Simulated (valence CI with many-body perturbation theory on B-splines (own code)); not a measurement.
**E1 transitions of No21+**

Computed by valence CI with perturbative core correlation (CI+MBPT): three valence electrons over a frozen Dirac-Fock core [Xe] 4f14 5d10, a basis of 8 s, 8 p, 9 d, 9 f, 6 g, 3 h, 2 i functions for each j, with the one-electron correlation potential Σ1 (screened to all orders), the two-electron term Σ2, the three-electron term Σ3, Breit, model QED; selected single and double excitations, second order for the rest, scaled by the run's own slope (own B-spline code, finite nucleus).

No measured levels were compared; by estimate terms of the open shell hold to a few per cent of their energy, and close levels can change places; configurations with another count of f electrons can be misplaced by thousands of cm⁻¹. Core correlation moves these levels by up to 12000 cm⁻¹, and in measured spectra 5 to 20 % of such shifts remained as error; rates that hang on mixing are uncertain with them.

Lines 201 to 221 of 221 in falling wavelength, among levels below 42.282 eV, chosen from the strongest by gf and those to the six lowest levels. Wavelengths and rates use the calculated energies, so an error of 3000 cm⁻¹ moves a line at 46.73 nm by 1.4 % and its rate by three times that or more. Electric multipoles are in the length gauge, E1 and E2 with the static RPA response of the core. Weak lines are less certain than strong ones. Lines between different terms over intervals too small for the method are left out, as are lines whose strength nearly cancels. The highest levels of a list are the least certain.

Levels are named by their leading jj configuration (3d3/2^4 stands for four electrons in 3d with j = 3/2), which in mixed levels can hold well under half, so a name can repeat and another be missing. Letters in brackets count levels of one name in rising energy.

```tsv
λ vac (nm)	Upper	Lower	A (s⁻¹)	S (a.u.) with core polarisation	S without
46.73	(5f5/2 5f7/2^2) J=5/2 [b]	(5f5/2^2 6s) J=5/2	3.78e+06	1.14e-03	1.68e-03
46.68	(5f5/2 5f7/2^2) J=3/2 [b]	(5f5/2^2 6s) J=3/2	3.69e+06	7.41e-04	1.09e-03
46.52	(5f5/2 5f7/2^2) J=5/2 [a]	(5f5/2^2 6s) J=7/2	4.94e+03	1.47e-06	2.01e-06
45.74	(5f5/2 5f7/2^2) J=9/2 [b]	(5f5/2^2 6s) J=7/2	1.95e+06	9.22e-04	1.37e-03
45.53	(5f5/2 5f7/2^2) J=5/2 [b]	(5f5/2^2 6s) J=3/2	3.00e+06	8.39e-04	1.25e-03
45.36	(5f5/2 5f7/2^2) J=7/2 [b]	(5f5/2^2 6s) J=7/2	1.58e+05	5.83e-05	8.71e-05
44.36	(5f5/2 6s 6p1/2) J=5/2 [a]	(5f7/2 6s^2) J=7/2	5.70e+06	1.47e-03	2.20e-03
43.22	(5f5/2 5f7/2^2) J=5/2 [b]	(5f5/2^2 6s) J=7/2	2.00e+05	4.79e-05	6.84e-05
41.02	(5f5/2 6s 6p1/2) J=7/2	(5f7/2 6s^2) J=7/2	4.78e+07	1.30e-02	1.94e-02
39.80	(5f5/2 6s 6p1/2) J=5/2 [b]	(5f7/2 6s^2) J=7/2	6.02e+07	1.12e-02	1.67e-02
38.83	(5f5/2 6s 6p1/2) J=5/2 [a]	(5f5/2 6s^2) J=5/2	3.98e+08	6.90e-02	1.03e-01
38.15	(5f7/2 6s 6p1/2) J=7/2 [a]	(5f7/2 6s^2) J=7/2	3.87e+08	8.49e-02	1.26e-01
36.25	(5f5/2 6s 6p1/2) J=7/2	(5f5/2 6s^2) J=5/2	3.86e+09	7.27e-01	1.08e+00
35.66	(5f7/2 6s 6p1/2) J=9/2	(5f7/2 6s^2) J=7/2	4.05e+09	9.07e-01	1.35e+00
35.51	(5f5/2 6s 6p1/2) J=3/2	(5f5/2 6s^2) J=5/2	3.90e+09	3.45e-01	5.13e-01
35.29	(5f5/2 6s 6p1/2) J=5/2 [b]	(5f5/2 6s^2) J=5/2	4.42e+09	5.75e-01	8.56e-01
35.09	(5f7/2 6s 6p1/2) J=5/2	(5f7/2 6s^2) J=7/2	4.22e+09	5.39e-01	8.03e-01
34.85	(5f7/2 6s 6p1/2) J=7/2 [b]	(5f7/2 6s^2) J=7/2	4.90e+09	8.18e-01	1.22e+00
33.99	(5f7/2 6s 6p1/2) J=7/2 [a]	(5f5/2 6s^2) J=5/2	1.84e+08	2.85e-02	4.24e-02
31.54	(5f7/2 6s 6p1/2) J=5/2	(5f5/2 6s^2) J=5/2	2.24e+08	2.08e-02	3.13e-02
31.35	(5f7/2 6s 6p1/2) J=7/2 [b]	(5f5/2 6s^2) J=5/2	2.13e+08	2.59e-02	3.84e-02
```

Cost: the run behind this needed 2.8 min of wall time on one thread of Intel Xeon at 2.3 GHz. The host was shared with other jobs, which can slow a run.
